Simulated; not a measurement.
The numbers below are computed, except where a source is named.
All-electron atom: U+ in [Rn] 5f3 6d0.5 7s1.5 (fractional occupations, a model configuration). Code: a radial shooting solver on a logarithmic mesh with Libxc functionals. Model: Dirac Kohn-Sham, BLYP, spin-unpolarised, spherical densities, point nucleus; open shells fill j = l - 1/2 first.

Unscreened Slater integrals over Kohn-Sham orbitals (cm^-1). Large and small components are both included. Empty in this configuration: 5f7/2.

\begin{tabular}{lr}
integral & value \\ \hline
F0(6d3/2,6d3/2) & 69155 \\
F2(6d3/2,6d3/2) & 36178 \\
F0(6d3/2,7s1/2) & 58447 \\
G2(6d3/2,7s1/2) & 21997 \\
F0(6d3/2,5f5/2) & 84783 \\
F2(6d3/2,5f5/2) & 29556 \\
G1(6d3/2,5f5/2) & 20570 \\
G3(6d3/2,5f5/2) & 14536 \\
F0(6d3/2,6p3/2) & 81131 \\
F2(6d3/2,6p3/2) & 38415 \\
G1(6d3/2,6p3/2) & 43043 \\
G3(6d3/2,6p3/2) & 26756 \\
F0(6d3/2,5f7/2) & 84300 \\
F2(6d3/2,5f7/2) & 30099 \\
G3(6d3/2,5f7/2) & 15318 \\
G5(6d3/2,5f7/2) & 11238 \\
F0(7s1/2,7s1/2) & 52798 \\
F0(7s1/2,5f5/2) & 65857 \\
G3(7s1/2,5f5/2) & 5124.2 \\
F0(7s1/2,6p3/2) & 63977 \\
G1(7s1/2,6p3/2) & 7783.6 \\
F0(7s1/2,5f7/2) & 65622 \\
G3(7s1/2,5f7/2) & 5494.1 \\
F0(5f5/2,5f5/2) & 137970 \\
F2(5f5/2,5f5/2) & 67008 \\
F4(5f5/2,5f5/2) & 43143 \\
F0(5f5/2,6p3/2) & 115390 \\
F2(5f5/2,6p3/2) & 52310 \\
G2(5f5/2,6p3/2) & 37022 \\
G4(5f5/2,6p3/2) & 26838 \\
F0(5f5/2,5f7/2) & 135860 \\
F2(5f5/2,5f7/2) & 65826 \\
F4(5f5/2,5f7/2) & 42334 \\
G2(5f5/2,5f7/2) & 65759 \\
G4(5f5/2,5f7/2) & 42300 \\
G6(5f5/2,5f7/2) & 30818 \\
F0(6p3/2,6p3/2) & 104710 \\
F2(6p3/2,6p3/2) & 57149 \\
F0(6p3/2,5f7/2) & 114230 \\
F2(6p3/2,5f7/2) & 52383 \\
G2(6p3/2,5f7/2) & 37966 \\
G4(6p3/2,5f7/2) & 27375 \\
F0(5f7/2,5f7/2) & 133830 \\
F2(5f7/2,5f7/2) & 64738 \\
F4(5f7/2,5f7/2) & 41598 \\
F6(5f7/2,5f7/2) & 30292 \\
\end{tabular}

Timing: the calculation behind this took 0.3 s of wall time on one thread (processor not recorded).
